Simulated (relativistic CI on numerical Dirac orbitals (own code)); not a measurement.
## One change at a time: Mt⁹⁰⁺

Base calculation: Dirac-Coulomb-Breit CI, separate exchange-only KLI orbitals for each configuration, model QED (radiative potential, 1s self-energy scaled to tabulated hydrogen-like ionisation energies), unscaled Slater integrals.

Configurations in the expansion (outside the closed core [Ne]): 3s2.3p6.3d, 3s2.3p5.3d2, 3s.3p6.3d2, 3s2.3p6.4s, 3s2.3p6.4p, 3s2.3p6.4d, 3s2.3p5.3d.4s, 3s2.3p6.4f, 3s2.3p5.3d.4p, 3s2.3p5.3d.4d, 3s2.3p5.3d.4f, 3s2.3p6.5s, 3s.3p6.3d.4s, 3s2.3p6.5p, 3s2.3p6.5d, 3s2.3p6.5f, 3s2.3p6.5g, 3s.3p6.3d.4p, 3p6.3d2.4p, 3s.3p6.4s2, 3s.3p6.3d.4d, 3p6.3d3, 3p5.3d4, 3p5.3d3.4s, 3p6.3d2.4s, 3p5.3d2.4s2. Double excitations out of closed p, d and f shells are left out; levels of such configurations are missing from the list, as are those of other unlisted configurations, and high levels can miss mixing partners. These lack a partner that the ground configuration has and come out too high: 3s2.3p5.3d.4p, 3s2.3p5.3d.4d, 3s2.3p5.3d.4f.

Variants: (1) valence Slater integrals scaled by 0.9; (2) Breit term removed; (3) QED terms removed. Shifts of the energy above 3s2.3p6.3d 2D_3/2, in eV, for the lowest level and the first level of each name with at least 55 % of one term (blank where a level changes its place among those of its configuration and J or its character, or is not in the variant):

```
               Level     Base   Δ(1)    Δ(2)    Δ(3)
   3s2.3p6.3d 2D_3/2     0.00   0.00    0.00    0.00
 3s2.3p5.3d2 4D°_1/2   436.20  +3.29   +2.00   +5.08
   3s2.3p6.3d 2D_5/2   462.98  +0.01   +7.94   -0.91
 3s2.3p5.3d2 4G°_9/2   882.94  +3.18  +14.13   +4.21
3s2.3p5.3d2 2H°_11/2   899.08  +1.19  +18.17   +4.21
 3s2.3p5.3d2 2G°_9/2   929.43  -1.51  +14.88   +4.22
 3s2.3p5.3d2 2F°_5/2   971.13  -5.49  +12.63   +4.21
 3s2.3p5.3d2 2P°_1/2   980.33  -6.32   +9.57   +4.22
3s2.3p5.3d2 4G°_11/2  1343.21  +2.36  +23.60   +3.34
   3s.3p6.3d2 4F_3/2  3333.52  +2.14   +8.93  +23.14
 3s2.3p5.3d2 2H°_9/2  3391.91  +0.24  +41.70   +5.07
   3s.3p6.3d2 4F_7/2  3790.31  +2.46  +19.23  +22.26
   3s.3p6.3d2 4P_3/2  3808.04  +1.00  +15.15  +22.26
   3s.3p6.3d2 2G_9/2  3816.46  -0.49  +22.64  +22.26
```

At this charge energies of transitions that change n are usually good to better than 1 %, and those within a shell (Δn = 0) to a few per cent.

Ionisation energy from the two ground configurations alone: base 13898.4 eV; Breit term removed 13916.2 eV. The NIST ASD value (theoretical) is 13900 eV.

LS names give the leading component of a level, which can be under half, so a name can repeat, a term be missing and a line seem to break the LS rules.

Run times: 4 timed runs behind this needed 1 to 2.1 s of wall time each, on one thread of Intel Xeon Platinum 8488C (Sapphire Rapids). The hosts were shared with other jobs, which can slow a run.
